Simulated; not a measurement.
The numbers below are computed, except where a source is named.
Rn III, configuration [Xe] 4f13 5d9 6s2 6p6 (not the ground configuration). Level of theory: Dirac Kohn-Sham, PBE, spin-unpolarised, spherical densities, finite nucleus; open shells are shared between the two j in proportion to 2j + 1; Fermi nuclear charge, rms radius 5.6915 fm (a radial shooting solver on a logarithmic mesh with Libxc functionals).

Unscreened Slater integrals over Kohn-Sham orbitals (cm^-1). Large and small components are both included.

integral          value
F0(6p3/2,6p3/2)   91005
F2(6p3/2,6p3/2)   49879
F0(6p3/2,6p1/2)   95618
G2(6p3/2,6p1/2)   50377
F0(6p3/2,6s1/2)  100210
G1(6p3/2,6s1/2)   60493
F0(6p3/2,5d5/2)  111340
F2(6p3/2,5d5/2)   36195
G1(6p3/2,5d5/2)   11096
G3(6p3/2,5d5/2)   10428
F0(6p1/2,6p1/2)  101360
F0(6p1/2,6s1/2)  107220
G1(6p1/2,6s1/2)   73097
F0(6p1/2,5d5/2)  122110
G3(6p1/2,5d5/2)   15470
F0(6s1/2,6s1/2)  114600
F0(6s1/2,5d5/2)  134780
G2(6s1/2,5d5/2)   25286
F0(5d5/2,5d5/2)  190050
F2(5d5/2,5d5/2)  100670
F4(5d5/2,5d5/2)   68236

Time and hardware: the run behind this took 0.18 s of wall time on one thread (processor not recorded).
